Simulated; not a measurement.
Effect of the nuclear size on the thorium ion Th+, [Rn] 6d1 7s2. Method: Dirac Kohn-Sham, LDA (Slater exchange, Perdew-Wang correlation), spin-unpolarised, spherical densities, finite nucleus; open shells fill j = l - 1/2 first; Fermi nuclear charge, rms radius 5.7848 fm; computed with a radial shooting solver on a logarithmic mesh with Libxc functionals. The rms radius is varied about that value; shifts are against it.

rms radius (fm),total energy shift (eV),density at nucleus (e/bohr^3),1s1/2 shift (meV),2s1/2 shift (meV),6s1/2 shift (meV),6p1/2 shift (meV),7s1/2 shift (meV),6d3/2 shift (meV),7p1/2 (empty) shift (meV)
4.8187,-93.1,5.73e+06,-36300,-5980,-16.3,1.71,-1.91,1.76,0.724
5.6055,-17.9,5.283e+06,-6970,-1150,-3.13,0.328,-0.366,0.338,0.139
5.7848,0,5.194e+06,0.000,0.000,0.000,0.000,0.000,0.000,0.000
6.2592,48.6,4.979e+06,18900,3120,8.50,-0.890,0.994,-0.918,-0.377
6.5657,80.9,4.852e+06,31500,5190,14.1,-1.48,1.66,-1.53,-0.627

Slopes of the eigenvalues against <r^2> in GHz/fm^2, as finite differences over the two radii next to the reference (eigenvalue slopes, not the field-shift constants of lines): 1s1/2 807000, 2s1/2 133000, 6s1/2 362, 6p1/2 -38.0, 7s1/2 42.4, 6d3/2 -39.2, 7p1/2 (empty) -16.1.

Cost: 5 timed runs behind this needed 0.2 to 0.23 s of wall time each (median 0.2 s), on one thread (processor not recorded).
